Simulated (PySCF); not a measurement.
## Two-component Hartree-Fock for Db⁶⁸⁺ (dubnium, charge +68)

Start: [Kr] 4d1; 4d5/2 filled at m_j = +5/2. Calculated with PySCF 2.14 in an uncontracted even-tempered set (15 s from 14 bohr⁻², ratio 2.8; 14 p from 18 bohr⁻², ratio 2.8; 9 d from 18 bohr⁻², ratio 2.8; 3 f from 63 bohr⁻², ratio 3): generalised Hartree-Fock with the X2C-1e Hamiltonian and a Gaussian nucleus; one run each with spin-orbit coupling (SO) screened by Boettger's factors, then bare. This is a chosen level, not necessarily the ground level.

| spinor shell | electrons | ε, screened SO (eV) | ε, bare SO (eV) | weight of nominal j (bare SO) | rms radius, bare SO (bohr) |
| --- | --- | --- | --- | --- | --- |
| 1s1/2 | 2 | -166095.6 | -166085.8 | 1.000 | 0.0123 |
| 2s1/2 | 2 | -36439.0 | -36435.8 | 1.000 | 0.0499 |
| 2p1/2 | 2 | -35438.3 | -35606.1 | 1.000 | 0.0410 |
| 2p3/2 | 4 | -27872.9 | -27840.3 | 1.000 | 0.0526 |
| 3s1/2 | 2 | -12702.8 | -12701.8 | 1.000 | 0.127 |
| 3p1/2 | 2 | -12258.9 | -12298.9 | 1.000 | 0.119 |
| 3p3/2 | 4 | -10374.7 | -10366.3 | 1.000 | 0.141 |
| 3d3/2 | 4 | -9726.2 | -9749.9 | 1.000 | 0.120 |
| 3d5/2 | 6 | -9376.0 | -9361.7 | 1.000 | 0.126 |
| 4s1/2 | 2 | -5993.3 | -5993.0 | 1.000 | 0.267 |
| 4p1/2 | 2 | -5797.0 | -5810.2 | 1.000 | 0.257 |
| 4p3/2 | 4 | -5169.5 | -5166.6 | 1.000 | 0.285 |
| 4d5/2 | 1 | -4773.0 | -4768.1 | 1.000 | 0.281 |

| quantity | screened SO | bare SO |
| --- | --- | --- |
| E (hartree) | -35563.77580 | -35574.74928 |
| M_J | 5/2 | 5/2 |
| ⟨J²⟩ | 8.750 | 8.750 |
| ⟨L²⟩ | 6.407 | 6.428 |
| ⟨S²⟩ | 1.157 | 1.179 |

Each row is a mean over spinors that exchange with the open shell spreads, by up to 22.814 eV (4p3/2).

Breit and QED terms are absent; they matter most for the inner s and p1/2 levels.

Densities and radii are taken from the X2C orbitals without a picture-change correction, which distorts them close to the nucleus.
